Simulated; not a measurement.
Isoelectronic series with 8 electrons, each ion in its NIST ground configuration. Method: Dirac Kohn-Sham, PBE, spin-unpolarised, spherical densities, finite nucleus; open shells fill j = l - 1/2 first; Fermi nuclear charge, rms radius of each element as measured or else 0.836 A^(1/3) + 0.57 fm; computed with a radial shooting solver on a logarithmic mesh with Libxc functionals. Total energies (hartree) and orbital eigenvalues (eV):

ion,configuration,E (hartree),2p3/2,2p1/2
O,[He] 2s2 2p4,-75.00272,-9.0132,-9.0498
S8+,[He] 2s2 2p4,-366.29927,-359.0106,-360.5095
Cr16+,[He] 2s2 2p4,-885.86549,-1147.583,-1157.421
Ge24+,[He] 2s2 2p4,-1639.06664,-2373.774,-2409.226
Zr32+,[He] 2s2 2p4,-2634.13815,-4039.953,-4134.364
Cd40+,[He] 2s2 2p4,-3882.55276,-6149.816,-6359.459
Ba48+,[He] 2s2 2p4,-5399.7633,-8708.253,-9121.022
Gd56+,[He] 2s2 2p4,-7206.2531,-11721.36,-12468.25
Hf64+,[He] 2s2 2p4,-9329.2888,-15196.44,-16467.41
Hg72+,[He] 2s2 2p4,-11805.4211,-19142.07,-21208.72
Ra80+,[He] 2s2 2p4,-14684.0383,-23568.16,-26817.73
Cm88+,[He] 2s2 2p4,-18035.2887,-28485.85,-33475.15
Rf96+,[He] 2s2 2p4,-21958.8187,-33907.64,-41452.92

Time and hardware: 13 timed runs behind this took 0.05 s of wall time each, on one thread (processor not recorded).
